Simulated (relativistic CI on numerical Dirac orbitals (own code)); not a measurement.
Inner-shell lines of Md65+

Calculated at this level of theory: Dirac-Coulomb-Breit CI, orbitals from a KLI potential per configuration, model QED (radiative potential, 1s self-energy scaled to tabulated hydrogen-like ionisation energies), valence Slater integrals scaled by 0.9 (own radial code, finite nucleus).

Configuration list (outside the closed core [Ar] 4s2 4p6): 3d¹⁰, 3d⁹4f, 3d⁹5p, 3d⁹5f. Levels of other configurations are missing.

The table holds the strongest lines. The upper levels have an inner-shell vacancy. Auger decay, open to those above the ionisation limit, is not computed, and radiative decays to configurations outside the model are missing too. Absolute energies can be off by a few tenths of a per cent, and at this charge the scaling can make term splittings too narrow, so close lines can change order. LS names give the leading component, which can be well under half, for lower levels too. Brackets number the levels in order of energy.

| λ (Å) | Upper | Lower | A (s⁻¹) | gA (s⁻¹) |
| --- | --- | --- | --- | --- |
| 2.79703 | 3d⁹4f ³P°1 [3] | 3d¹⁰ ¹S0 [1] | 3.41e+12 | 1.02e+13 |
| 2.75393 | 3d⁹4f ¹P°1 [13] | 3d¹⁰ ¹S0 [1] | 1.12e+15 | 3.35e+15 |
| 2.60951 | 3d⁹4f ¹P°1 [18] | 3d¹⁰ ¹S0 [1] | 1.32e+15 | 3.97e+15 |
| 2.18851 | 3d⁹5p ¹P°1 [26] | 3d¹⁰ ¹S0 [1] | 1.41e+13 | 4.24e+13 |
| 2.16711 | 3d⁹5p ³D°1 [29] | 3d¹⁰ ¹S0 [1] | 1.56e+13 | 4.68e+13 |
| 2.08352 | 3d⁹5p ³P°1 [31] | 3d¹⁰ ¹S0 [1] | 2.78e+12 | 8.34e+12 |
| 2.07567 | 3d⁹5f ³P°1 [35] | 3d¹⁰ ¹S0 [1] | 2.01e+12 | 6.03e+12 |
| 2.06489 | 3d⁹5f ¹P°1 [45] | 3d¹⁰ ¹S0 [1] | 5.58e+14 | 1.67e+15 |
| 1.97692 | 3d⁹5f ¹P°1 [49] | 3d¹⁰ ¹S0 [1] | 4.86e+14 | 1.46e+15 |

Cost: the calculation behind this took 0.37 s of wall time on one thread (processor not recorded).
